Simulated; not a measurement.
Reactions of `[NH2][Al]([NH2])[F]`.

Program: an electronic-structure code. Geometries: PBE0-D4/def2-TZVP. ΔE: electronic, gas phase. CCSD(T)/CBS is the MP2 limit (def2-TZVPP, def2-QZVPP) plus CCSD(T) − MP2 in def2-TZVPP, frozen cores. This one scheme is used for every species. Elements past krypton have def2 core potentials. For Ga, Sn, Te outer-core shells are correlated without core-valence functions, which leaves a few kJ/mol of doubt a bond. Scalar relativity is left out up to krypton. Each species was taken in one conformer, which may not be the lowest.

| reaction | CCSD/CBS(def2) (kJ/mol) | CCSD(T)/CBS(def2) (kJ/mol) |
| --- | --- | --- |
| `[NH2][Al]([NH2])[F]` + `OPS` → `[NH2][Al]([F])[PH]O` + `NS` | 200 | 200 |
| `[NH2][Al]([NH2])[F]` + `COB(F)Cl` → `[NH2][Al]([F])[Cl]` + `COB(N)F` | -97 | -94 |
| `[NH2][Al]([NH2])[F]` + `O=C(S)N[SiH3]` → `[NH2][Al]([F])[NH][SiH3]` + `NC(=O)S` | -3 | -2 |
| `[NH2][Al]([NH2])[F]` + `[CH3][Ga]([CH3])[TeH]` → `[NH2][Al]([F])[TeH]` + `[CH3][Ga]([CH3])[NH2]` | 47 | 46 |
| `[NH2][Al]([NH2])[F]` + `[NH2][Sn]([NH2])([Cl])[Cl]` → `[NH2][Al]([NH2])[NH2]` + `[NH2][Sn]([F])([Cl])[Cl]` | 69 | 69 |
| `[NH2][Al]([NH2])[F]` + NH₃ → `[NH2][Al]([NH2])[NH2]` + H–F | 108 | 107 |

Largest T1 diagnostic: 0.015, for `NC(=O)S`.

Wall-clock times of runs on species here (2 to 12 atoms): PBE0-D4/def2-TZVPP single point (18 runs), 0.15 to 14 s each; PBE0-D4/def2-TZVP vibrational analysis (15 runs), 1.2 s to 8.9 min each. They ran on 2 to 4 threads of various AMD EPYC and Arm Neoverse processors (where recorded). Some hosts were shared, so the times are rough. The program was a development build.
